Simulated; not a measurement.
Isoelectronic series with 57 electrons, each ion in its NIST ground configuration. Method: Dirac Kohn-Sham, PBEsol, spin-unpolarised, spherical densities, finite nucleus; open shells fill j = l - 1/2 first; Fermi nuclear charge, rms radius of each element as measured or else 0.836 A^(1/3) + 0.57 fm; computed with a radial shooting solver on a logarithmic mesh with Libxc functionals. Total energies (hartree) and orbital eigenvalues (eV):

W17+: configuration [Kr] 4d10 4f11; E (hartree) -16052.7856; 4f7/2 -402.7755; 4f5/2 -405.5626; 4d5/2 -608.8084; 4d3/2 -622.1041
Re18+: configuration [Kr] 4d10 4f11; E (hartree) -16588.6299; 4f7/2 -445.7995; 4f5/2 -448.9047; 4d5/2 -658.9764; 4d3/2 -673.3851
Os19+: configuration [Kr] 4d10 4f11; E (hartree) -17135.0636; 4f7/2 -490.6791; 4f5/2 -494.1258; 4d5/2 -711.0015; 4d3/2 -726.5942
Ir20+: configuration [Kr] 4d10 4f11; E (hartree) -17692.2828; 4f7/2 -537.3954; 4f5/2 -541.2078; 4d5/2 -764.8669; 4d3/2 -781.7173
Pt21+: configuration [Kr] 4d10 4f11; E (hartree) -18260.3200; 4f7/2 -585.9319; 4f5/2 -590.1356; 4d5/2 -820.5586; 4d3/2 -838.7433
Au22+: configuration [Kr] 4d10 4f11; E (hartree) -18839.3454; 4f7/2 -636.2746; 4f5/2 -640.8961; 4d5/2 -878.0650; 4d3/2 -897.6634
Hg23+: configuration [Kr] 4d10 4f11; E (hartree) -19429.4464; 4f7/2 -688.4111; 4f5/2 -693.4780; 4d5/2 -937.3760; 4d3/2 -958.4706
Tl24+: configuration [Kr] 4d10 4f11; E (hartree) -20030.8008; 4f7/2 -742.3305; 4f5/2 -747.8717; 4d5/2 -998.4832; 4d3/2 -1021.159
Pb25+: configuration [Kr] 4d10 4f11; E (hartree) -20643.5008; 4f7/2 -798.0233; 4f5/2 -804.0686; 4d5/2 -1061.379; 4d3/2 -1085.726
Bi26+: configuration [Kr] 4d10 4f11; E (hartree) -21267.7200; 4f7/2 -855.4809; 4f5/2 -862.0616; 4d5/2 -1126.059; 4d3/2 -1152.167
Po27+: configuration [Kr] 4d10 4f11; E (hartree) -21903.5547; 4f7/2 -914.6958; 4f5/2 -921.8441; 4d5/2 -1192.515; 4d3/2 -1220.482
At28+: configuration [Kr] 4d10 4f11; E (hartree) -22551.3457; 4f7/2 -975.6608; 4f5/2 -983.4103; 4d5/2 -1260.745; 4d3/2 -1290.667
Rn29+: configuration [Kr] 4d10 4f11; E (hartree) -23210.6950; 4f7/2 -1038.371; 4f5/2 -1046.756; 4d5/2 -1330.745; 4d3/2 -1362.724
Fr30+: configuration [Kr] 4d10 4f11; E (hartree) -23882.5397; 4f7/2 -1102.819; 4f5/2 -1111.877; 4d5/2 -1402.509; 4d3/2 -1436.652
Ra31+: configuration [Kr] 4d10 4f11; E (hartree) -24566.6510; 4f7/2 -1169.001; 4f5/2 -1178.768; 4d5/2 -1476.037; 4d3/2 -1512.452
Ac32+: configuration [Kr] 4d10 4f11; E (hartree) -25263.5295; 4f7/2 -1236.911; 4f5/2 -1247.426; 4d5/2 -1551.324; 4d3/2 -1590.124
Th33+: configuration [Kr] 4d10 4f11; E (hartree) -25972.5494; 4f7/2 -1306.547; 4f5/2 -1317.850; 4d5/2 -1628.372; 4d3/2 -1669.673
Pa34+: configuration [Kr] 4d10 4f11; E (hartree) -26695.2223; 4f7/2 -1377.902; 4f5/2 -1390.035; 4d5/2 -1707.173; 4d3/2 -1751.096
U35+: configuration [Kr] 4d10 4f11; E (hartree) -27430.0198; 4f7/2 -1450.977; 4f5/2 -1463.982; 4d5/2 -1787.733; 4d3/2 -1834.402

Run times: 19 timed runs behind this took 0.09 to 0.11 s of wall time each (median 0.1 s), on one thread (processor not recorded).
